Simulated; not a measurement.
Basis sets compared for Al(py)Cl3 (C5H5AlCl3N). Total charge 0; singlet. Geometry PBE-D4/def2-SVP. The program on 2 threads of AMD EPYC 7R13 on a shared host and a share (18 GiB) of an NVIDIA H100 80GB HBM3; times are rough, and most runs start from earlier orbitals.

Cartesian coordinates in Å:
```
Al -1.667 1.003 -1.646
N -0.364 0.159 -0.366
C 0.905 -0.100 -0.755
C 1.858 -0.598 0.136
C 1.483 -0.838 1.466
C 0.162 -0.577 1.859
C -0.738 -0.081 0.913
H 1.124 0.095 -1.817
H 2.880 -0.797 -0.217
H 2.214 -1.229 2.190
H -0.177 -0.758 2.888
H -1.794 0.127 1.146
Cl -0.958 0.298 -3.538
Cl -1.394 3.088 -1.296
Cl -3.533 0.209 -0.964
```

Binding counts from free atoms (Al doublet, N quartet, C triplet, H doublet, Cl doublet) in the same basis, without a counterpoise term.

```json
{"level": "PBE-D4/def2-SVP", "functions": "181", "energy (Eh)": "-1869.9033", "HOMO (eV)": "-6.61", "LUMO (eV)": "-3.46", "binding per atom (eV)": "4.82", "wall time": "3.7 s"}
{"level": "PBE0-D4/def2-SVP", "functions": "181", "energy (Eh)": "-1870.0653", "HOMO (eV)": "-8.06", "LUMO (eV)": "-2.62", "binding per atom (eV)": "4.72", "wall time": "6 s"}
```

(1) Estimate the rows for PBE-D4/def2-TZVP (with forces), PBE0-D4/def2-TZVP.

## Answers

(1) 
```csv
level,functions,energy (Eh),HOMO (eV),LUMO (eV),binding per atom (eV),wall time
PBE-D4/def2-TZVP (with forces),364,-1870.7295,-6.85,-3.52,4.75,4.5 s
PBE0-D4/def2-TZVP,364,-1870.8818,-8.25,-2.65,4.65,3.7 s
```
